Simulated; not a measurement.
CH5AlSi, SMILES `C[Si][AlH2]` (charge 0, multiplicity 1).

Cartesian coordinates (Å):
SMILES: [AlH2][Si]C
```xyz
8

C     -1.5279     0.0107     0.0731
Si    -0.3012    -0.5527    -1.2930
Al     1.8694    -0.0664    -0.1412
H     -1.3140    -0.3931     1.0659
H     -2.5601    -0.2236    -0.1888
H     -1.4443     1.1020     0.1641
H      2.6561    -1.2026     0.6539
H      2.6221     1.3257    -0.3341
```
Charge 0, multiplicity 1.

Problem. Give the natural occupations of the active orbitals, the CASSCF energy and the corrected energy for frozen-core SC-NEVPT2@CASSCF(2e,2o)/cc-pVTZ // B3LYP-D3(BJ)/def2-TZVP run with an electronic-structure code.

Solution. 
- natural occupations: 1.90, 0.10
- CASSCF energy: -571.6063 Ha
- corrected energy: -571.9439 Ha
